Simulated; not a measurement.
Fractional charge and spin in the 7s shell of actinium: the spin-up occupation runs from 0 to 1 and the spin-down occupation from 0 to 1; the fullest corner is Ac, [Rn] 6d(up 0.5, down 0.5) 7s(up 1, down 1). All-electron calculation, scalar-relativistic Kohn-Sham, r2SCAN, spin-polarised, spherical densities, finite nucleus; meta-GGA in the generalised Kohn-Sham scheme; Fermi nuclear charge, rms radius of each element as measured or else 0.836 A^(1/3) + 0.57 fm. Program: a radial shooting solver on a logarithmic mesh with Libxc functionals. Energy (eV) above the fullest corner. The planes named below are the two flat planes that join the four corners, with an edge along up + down = one added electron.

| down \ up | 0 | 0.25 | 0.5 | 0.75 | 1 |
|---|---|---|---|---|---|
| 0 | 17.087 | 13.910 | 10.980 | 8.313 | 5.900 |
| 0.25 | 13.910 | 11.081 | 8.498 | 6.166 | 4.082 |
| 0.5 | 10.980 | 8.498 | 6.253 | 4.247 | 2.489 |
| 0.75 | 8.313 | 6.166 | 4.247 | 2.565 | 1.127 |
| 1 | 5.900 | 4.082 | 2.489 | 1.127 | 0.000 |

Corners above the fullest one (they belong to Ac+ and the next ion): (up 1, down 0) 5.900 eV, (up 0, down 1) 5.900 eV, (up 0, down 0) 17.087 eV. With half an added electron in each spin the energy lies 0.352 eV from the planes, and with half an added electron in spin up alone -0.513 eV. The planes are only a guide here: the flat-plane condition holds for ground states with one frontier orbital, while this shell lies below other occupied shells, so the corners above the fullest one are inner-hole states and not the ground states of those ions.

Run times: 15 timed runs behind this needed 0.37 to 5.8 s of wall time each (median 0.38 s), on one thread (processor not recorded).
